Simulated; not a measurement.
Al(F)(Me)(NCO) (C2H3AlFNO), SMILES [Al]([F])([CH3])[N]=C=O.

The structure is a stationary point at r2SCAN-D4/def2-SVP. The structure was generated by enumeration; whether it is a known compound was not checked. The values are those of a single conformer.

Two levels are set side by side: PBE/def2-SVPD and PBE0/def2-SVPD. Energy differences of separate SCF runs at the same geometry; the states with an electron removed or added have multiplicity 2 and 2. Differences are taken from unrounded values.

| quantity | PBE |
|---|---|
| vertical ionisation energy (eV) | 10.51 |
| vertical singlet–triplet gap (eV) | 5.67 |

**Question.** These are the PBE values. What does PBE0 give? (Estimate from the structure and the level; the computed values follow.)

**Answer.** 
```json
[
 {"quantity": "vertical ionisation energy (eV)", "PBE0": "10.93", "PBE minus PBE0": "-0.43"},
 {"quantity": "vertical singlet–triplet gap (eV)", "PBE0": "6.09", "PBE minus PBE0": "-0.42"}
]
```
